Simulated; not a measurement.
The same path of H3P + H6OSi2 (13 atoms, charge 0, multiplicity 1) was run twice with different band settings. Lost on the way: Si1–Si2, P10–H13. Made: Si1–P10, Si2–H13.

These are results of RKS PBE-D4/def2-SVP, not measurements.

Relaxed end points:

```xyz
13
Properties=species:S:1:pos:R:3
Si -0.200 0.124 0.099
Si -0.382 0.193 2.453
H -1.826 0.440 2.820
H 0.052 -1.083 3.125
H 0.431 1.333 3.008
H 1.227 0.187 -0.355
O -0.934 1.498 -0.558
H -1.855 1.641 -0.280
H -0.816 -1.157 -0.417
P 2.176 -3.069 0.888
H 0.751 -2.924 1.042
H 2.149 -2.496 -0.434
H 2.433 -1.791 1.502
```

```xyz
13
Properties=species:S:1:pos:R:3
Si 0.490 -0.414 -0.890
Si 0.146 0.259 3.279
H -1.235 -0.299 3.084
H 0.423 0.301 4.760
H 0.248 1.650 2.729
H 1.681 0.490 -0.811
O -0.579 0.187 0.274
H -1.436 -0.272 0.336
H -0.119 -0.350 -2.269
P 1.193 -2.561 -0.605
H -0.151 -3.060 -0.448
H 1.382 -2.392 0.814
H 1.163 -0.645 2.641
```

Common settings: movable images 7; climbing image yes; spring 5.0 eV/Å²; optimiser quadratic models (default); force threshold 0.05 eV/Å; iteration limit 60; end points relaxed.

| run | start path |
| --- | --- |
| 1 | through a guess of the saddle point |
| 2 | straight line |

(1) What does each run give, and how far can it be trusted?

## Answers

(1) Run 1: converged after 38 iterations, highest image 2.011 eV above the first end. The profile has 2 maxima (images 3, 7) with wells between them (image 5): this band takes more than one step, which may be the mechanism or a detour left from its start path. Neighbouring images differ by up to 1.9 eV, so the band resolves the path poorly. A vibrational analysis at the climbing image gives one clearly imaginary mode, 850i cm⁻¹: a first-order saddle point.
Run 2: converged after 27 iterations, highest image 3.090 eV above the first end. Neighbouring images differ by up to 2.5 eV, so the band resolves the path poorly. The order of the point at the top wasn't checked. Another band between the same ends, with other settings, climbed to 2.011 eV only, so this may not be the lowest route.
The orbitals stay closed-shell, which can raise the energy where a bond breaks towards radicals; this wasn't checked here.

Wall-clock times: PBE-D4/def2-SVP relaxation (2 runs, 13 atoms), 13 to 25 s each; PBE-D4/def2-SVP vibrational analysis, 53 s; PBE-D4/def2-SVP path search (2 runs, 13 atoms), 3.6 to 4.7 min each. They ran on 4 threads of Arm Neoverse V2. Launch command: `dft run input.yaml --threads 4 --pin off --max-ram 5120MiB --backend cpu --events-out ev --progress --plain --runs-dir out`. Each time covers all that its run computed. The hosts were shared, so the times are rough. The program was a development build.
